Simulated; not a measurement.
Reactions of ClGeH5OSi, SMILES `O[SiH](Cl)[GeH3]`.

Calculated with an electronic-structure code (gas phase, PBE0-D4/def2-TZVP geometries, no zero-point term in ΔE). CCSD(T)/CBS is the MP2 limit (def2-TZVPP, def2-QZVPP) plus CCSD(T) − MP2 in def2-TZVPP, frozen cores. This one scheme is used for every species. DFT in def2-TZVPP. For Ge outer-core shells are correlated without core-valence functions, which leaves a few kJ/mol of doubt a bond. Scalar relativity is left out up to krypton. One conformer a species, not always the lowest.

```csv
reaction,CCSD(T)/CBS(def2) (kJ/mol)
`O[SiH](Cl)[GeH3]` + `C[SiH](O)F` → `O[Si@H](Cl)C[Si@@H](O)F` + GeH₄,-15
`O[SiH](Cl)[GeH3]` + `[NH2][GeH2][OH]` → `[OH][GeH2][NH][SiH](O)Cl` + GeH₄,-90
`O[SiH](Cl)[GeH3]` + `C[SiH2]O` → `O[SiH2]C[SiH](O)Cl` + GeH₄,?
`O[SiH](Cl)[GeH3]` + `O[SiH](O)O` → `O[SiH](Cl)[Si](O)(O)O` + GeH₄,25
```

(1) Fill in the missing values. (An estimate is asked.)

Largest T1 diagnostic: 0.012, for `O[SiH](Cl)[Si](O)(O)O`.

Answers

(1) Computed: `O[SiH](Cl)[GeH3]` + `C[SiH2]O` → `O[SiH2]C[SiH](O)Cl` + GeH₄: -23.8 kJ/mol.

Wall-clock times of runs on species here: PBE0-D4/def2-TZVP vibrational analysis (5 runs), 17 s to 2.1 min each. They ran on 2 threads of Arm Neoverse V1 (where recorded). Some shared hosts; development build.
